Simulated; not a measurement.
The structure below was handed to an optimiser as a first guess. Al2H2(OH)4, drawn as H(HO)2Al–Al(OH)2H with both hydrides terminal and none bridging (intended: bonds 1 Al–Al, 2 Al–H, 4 Al–O, 4 H–O), flat 2D drawing taken as the geometry.

```xyz
12

Al     0.9096    -0.0001     0.0000
Al    -0.9091    -0.0001     0.0000
H     -2.5644    -0.0001     0.0000
O      0.9096     1.8186     0.0000
H      1.7278     2.2910     0.0000
O      0.9096    -1.8187     0.0000
H      1.7264    -2.2903     0.0000
H      2.5628    -0.0001     0.0000
O     -0.9091     1.8186     0.0000
H     -1.7270     2.2908     0.0000
O     -0.9091    -1.8187     0.0000
H     -1.7271    -2.2910     0.0000
```
Charge 0, spin multiplicity 1.

Where does a relaxation with PBE/def2-TZVP, restricted take it?

After 63 energy evaluations the energy has fallen by 307.6 kcal/mol and it ends as separated AlH3O2 + AlH3O2 (closest contact O6···O11 22.0 Å), SMILES [OH][AlH][OH].[OH][AlH][OH]. Against the intended bonding: No longer counted as bonds: Al1–Al2 (1.82 → 23.77 Å). The end point (C1): no bound minimum reached, the pieces drift apart.

Final geometry:
```xyz
12

Al    11.8760    -0.0262    -0.2338
Al   -11.8859     0.0258     0.2758
H    -13.4606     0.0079     0.0684
O     11.0013     1.4079    -0.5459
H     11.4065     2.2725    -0.3959
O     11.0289    -1.4769    -0.5452
H     11.4506    -2.3336    -0.3949
H     13.3697    -0.0118     0.3061
O    -10.9947     1.4785     0.3952
H    -11.4410     2.3340     0.3374
O    -10.9620    -1.4064     0.3953
H    -11.3887    -2.2718     0.3375
```

Another start of this set ends 37.4 kcal/mol lower at this level (bonds 1 Al–Al, 3 Al–H, 5 Al–O, 4 H–O; C1). The run left the plane of its flat start without a push: numerical noise or an electronic solution of lower symmetry broke it. Distances between the pieces and their soft modes are only loosely converged. Bonds are judged by distance (1.2 times the sum of covalent radii, 1.32 for bridging hydrogen, 1.5 where pieces are held stiffly; atoms across a flat four-ring of two O, N, S or halogen bridges, and doubly bridged s-block atoms, are not joined).
